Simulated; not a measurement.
La(NMe2)3 (C6H18LaN3). The state is a singlet with charge 0. Geometry PBE-D4/def2-SVP; atoms count from 1.

```xyz
28

La    0.709   -0.232    0.188
N     0.711   -0.214   -2.138
C     0.466   -1.473   -2.805
C     0.869    0.870   -3.079
H    -0.468   -1.474   -3.427
H     0.351   -2.304   -2.068
H     1.298   -1.777   -3.495
H     1.046    1.834   -2.553
H     1.730    0.717   -3.782
H    -0.034    1.020   -3.728
N     0.530    1.872    1.163
C     1.063    2.988    0.415
C    -0.084    2.295    2.401
H     0.285    3.742    0.124
H     1.536    2.646   -0.538
H     1.854    3.557    0.972
H    -0.496    1.427    2.961
H     0.634    2.816    3.088
H    -0.934    3.010    2.245
N    -0.688   -1.838    1.125
C    -1.353   -2.973    0.531
C    -1.024   -1.686    2.523
H    -1.079   -3.946    1.018
H    -1.097   -3.068   -0.548
H    -2.471   -2.904    0.591
H    -0.504   -0.804    2.968
H    -2.119   -1.529    2.703
H    -0.732   -2.572    3.147
```

In the def2 sets La takes a core potential; there is no spin–orbit coupling. Single mean-field runs in def2-TZVP are fitted with def2-universal-jkfit.

Question: Estimate the Mulliken populations from the PBE0/def2-TZVP orbitals of the program.

Answer: 
```tsv
atom	charge (e)	d electrons
La1	1.15	1.44
N2	-0.45	–
C3	-0.27	–
C4	-0.29	–
H5	0.11	–
H6	0.08	–
H7	0.11	–
H8	0.11	–
H9	0.10	–
H10	0.11	–
N11	-0.45	–
C12	-0.27	–
C13	-0.29	–
H14	0.11	–
H15	0.08	–
H16	0.11	–
H17	0.11	–
H18	0.10	–
H19	0.11	–
N20	-0.45	–
C21	-0.29	–
C22	-0.27	–
H23	0.10	–
H24	0.11	–
H25	0.11	–
H26	0.08	–
H27	0.11	–
H28	0.11	–
```
Mulliken values and Mayer orders depend strongly on the basis.

Question: And the Mayer bond orders between bonded heavy atoms (over 0.3)?

Answer: La1–N2 0.91 (2.33 Å); La1–N11 0.92 (2.33 Å); La1–N20 0.92 (2.33 Å); N2–C3 0.99 (1.45 Å); N2–C4 0.99 (1.44 Å); N11–C12 0.99 (1.45 Å); N11–C13 0.99 (1.44 Å); N20–C21 0.99 (1.44 Å); N20–C22 0.99 (1.45 Å).
